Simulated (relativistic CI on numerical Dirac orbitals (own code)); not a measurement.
Calculated at this level of theory: Dirac-Coulomb-Breit CI, separate exchange-only KLI orbitals for each configuration, QED by a radiative potential, unscaled Slater integrals (own radial code, finite nucleus).

The strongest absorption lines from the ground level of an ion, among the configurations computed and to levels below about 800 eV (vacuum wavelength in nm, gf): 1.9437 (0.012), 2.2711 (0.14), 2.3880 (0.011), 2.4028 (6.2), 2.4160 (0.00096), 2.4178 (0.0001), 2.4980 (0.004), 2.5054 (1.3).

Problem. Which ion is it?
A. Ds52+
B. Ds54+
C. Og60+
D. Ds50+

Solution. A. Ds52+ has 58 electrons and the ground level 4s2 4p6 4d10 4f12 3H_6; the strongest line goes to 4s2 4p6 4d9 4f13 3G°_5. The pattern of lines fixes the number of electrons, and along that sequence the line energies rise steadily with the charge (about as its square where n changes within one kind of shell, about linearly where n is kept but much faster in heavy ions where fine structure, which grows about as Z⁴, sets the gap, and irregularly where shells cross), which fixes Z. Configurations outside the model, such as inner-shell arrays, can give stronger lines. At this charge energies of transitions that change n are usually good to better than 1 %, and those within a shell (Δn = 0) to a few per cent.

LS names give the leading component of a level, which can be under half, so a name can repeat, a term be missing and a line seem to break the LS rules.

Run time: the run behind this took 1.8 s (wall time) on one thread (processor not recorded).
